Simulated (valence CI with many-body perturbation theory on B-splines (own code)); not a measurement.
## Og103+: what each term of the Hamiltonian does

Calculated by configuration interaction combined with many-body perturbation theory (CI+MBPT): five valence electrons over a frozen Dirac-Fock core [Ne], radial functions for each j: 9 s, 9 p, 8 d, 6 f, 3 g, 1 h, with the one-electron correlation potential Σ1, the two-electron term Σ2, the three-electron term Σ3, Breit, model QED; selected CI, second order for the rest (own B-spline code, finite nucleus).

The last digits are not significant, and no measured levels were compared; by estimate large intervals hold to a few tenths of a per cent, small ones and those within an open d or f shell to about a per cent. Among the levels kept, up to 630 cm⁻¹ of a level comes from second order outside the variational space, and about a tenth of that is noise between levels of different J, which matters for small intervals. The start configuration was taken from a lighter ion of the sequence.

Each rung adds one term. CI alone is the Dirac-Coulomb CI over the frozen core; QED comes last and gives the full result, which names the levels. Energies are above (3s^2 3p1/2^2 3p3/2) J=3/2 on the same rung, in × 10³ cm⁻¹.

Levels are named by their leading jj configuration (3d3/2^4 stands for four electrons in 3d with j = 3/2), which in mixed levels can hold well under half, so a name can repeat and another be missing. Letters in brackets count levels of one name in rising energy.

```csv
Level,CI alone,+ Σ1,+ Σ2,+ Σ3,+ Breit,Full
(3s^2 3p1/2^2 3d3/2) J=3/2,3494.0,3490.1,3486.5,3482.6,3495.0,3427.7
(3s^2 3p1/2^2 3d5/2) J=5/2,9346.3,9346.6,9341.6,9336.2,9246.7,9189.9
(3s^2 3p1/2 3p3/2^2) J=3/2,32986,32994,33002,33001,32630,32622
(3s^2 3p1/2 3p3/2^2) J=5/2,33138,33146,33152,33151,32757,32749
(3s^2 3p1/2 3p3/2^2) J=1/2,33353,33361,33368,33366,33006,32997
(3s 3p1/2^2 3p3/2^2) J=5/2,35688,35691,35695,35696,35522,35349
(3s 3p1/2^2 3p3/2^2) J=3/2,36085,36088,36091,36091,35866,35732
(3s 3p1/2^2 3p3/2^2) J=1/2,36127,36130,36133,36133,35962,35805
(3s^2 3p1/2 3p3/2 3d3/2) J=5/2 [a],36401,36405,36409,36405,36018,35941
(3s^2 3p1/2 3p3/2 3d3/2) J=3/2 [a],36456,36460,36463,36460,36106,36017
(3s^2 3p1/2 3p3/2 3d3/2) J=1/2 [a],36450,36454,36458,36455,36103,36023
(3s^2 3p1/2 3p3/2 3d3/2) J=7/2,36577,36581,36586,36581,36167,36091
(3s^2 3p1/2 3p3/2 3d3/2) J=5/2 [b],37093,37097,37096,37090,36719,36640
(3s^2 3p1/2 3p3/2 3d3/2) J=1/2 [b],37258,37262,37258,37253,36929,36837
(3s^2 3p1/2 3p3/2 3d3/2) J=3/2 [b],37298,37302,37296,37291,36978,36873
(3s 3p1/2^2 3p3/2 3d3/2) J=5/2 [a],39106,39106,39107,39104,38953,38710
(3s 3p1/2^2 3p3/2 3d3/2) J=3/2 [a],39113,39112,39113,39111,38974,38731
(3s 3p1/2^2 3p3/2 3d3/2) J=1/2 [a],39148,39147,39148,39146,39028,38784
(3s 3p1/2^2 3p3/2 3d3/2) J=7/2,39295,39294,39295,39292,39117,38873
(3s 3p1/2^2 3p3/2 3d3/2) J=3/2 [b],39522,39521,39520,39517,39350,39121
(3s 3p1/2^2 3p3/2 3d3/2) J=5/2 [b],39632,39631,39630,39626,39399,39197
(3s 3p1/2^2 3p3/2 3d3/2) J=1/2 [b],39695,39694,39693,39689,39538,39309
(3s^2 3p1/2 3d3/2^2) J=5/2,40108,40108,40105,40098,39796,39610
(3s^2 3p1/2 3d3/2^2) J=1/2,40767,40767,40762,40754,40453,40294
(3s^2 3p1/2 3d3/2^2) J=3/2,40907,40907,40898,40889,40567,40406
(3s^2 3p1/2 3p3/2 3d5/2) J=7/2 [a],42044,42052,42057,42053,41590,41525
(3s^2 3p1/2 3p3/2 3d5/2) J=9/2,42238,42246,42251,42246,41739,41674
(3s^2 3p1/2 3p3/2 3d5/2) J=3/2 [a],42244,42252,42254,42250,41795,41730
(3s^2 3p1/2 3p3/2 3d5/2) J=5/2 [a],42319,42328,42330,42326,41846,41781
(3s^2 3p1/2 3p3/2 3d5/2) J=5/2 [b],42500,42508,42508,42502,42043,41978
(3s^2 3p1/2 3p3/2 3d5/2) J=7/2 [b],42603,42611,42612,42606,42111,42046
```

Problem. How does the ionisation energy move along the ladder, and which term matters most?

Solution. CI alone 18220, + Σ1 18221, + Σ2 18222, + Σ3 18221, + Breit 18199, + QED 18191 eV. The largest step is Breit, -22 eV.

Cost: the run behind this took 2.7 min (wall time) on one thread of Intel Xeon Platinum 8488C (Sapphire Rapids). The host was shared with other jobs, which can slow a run.
